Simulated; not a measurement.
Born–Oppenheimer molecular dynamics of CH₆AlF₂N (11 atoms, charge 0, multiplicity 1). It starts from a rough guess of a transition structure, not a stationary point.

Method: UKS PBE0/STO-3G.

```yaml
ensemble: NVE (velocity Verlet)
time_step: 0.5 fs
steps_asked: 150
starting_velocities_drawn_for: 1000 K
seed: 626301
```

First frame:

```xyz
11
Properties=species:S:1:pos:R:3
Al -0.776 -0.745 -0.710
C 1.017 -0.524 0.697
F -0.351 -1.178 -2.239
F -1.997 -1.531 0.066
H 0.232 0.544 0.238
N -0.633 1.442 -0.272
H 1.882 0.140 0.727
H 0.692 -0.705 1.722
H 1.434 -1.474 0.336
H -0.256 2.103 -0.936
H -1.243 1.927 0.370
```

Problem. How far do the bonds stretch over the last three quarters of this one trajectory? (Pairs bonded in most of those frames.)

Solution. 
```csv
bond,mean (Å),spread (Å),shortest,longest
Al1–C2,1.967,0.130,1.74,2.13
Al1–F3,1.650,0.039,1.59,1.71
Al1–F4,1.682,0.102,1.52,1.84
C2–H7,1.123,0.077,1.01,1.25
C2–H8,1.101,0.033,1.03,1.18
C2–H9,1.104,0.044,1.03,1.18
H5–N6,1.062,0.049,0.98,1.15
N6–H10,1.057,0.050,0.97,1.14
N6–H11,1.058,0.031,1.00,1.13
```

Mean temperature of the second half: 1770 K. The conserved energy stayed within 1 meV per atom of its start (net change 0.51 meV per atom), so the integration is sound. The system heated up, since it started high on the potential surface and ran downhill. A run of 0.075 ps of so small a system gives no equilibrium averages. The orbitals stay closed-shell, which can raise the energy where a bond breaks towards radicals; this wasn't checked here. Limits of this set-up: minimal basis.

The run took 8.2 min on 1 thread of Arm Neoverse V1, with other jobs on the host, peak memory 0.13 GiB.
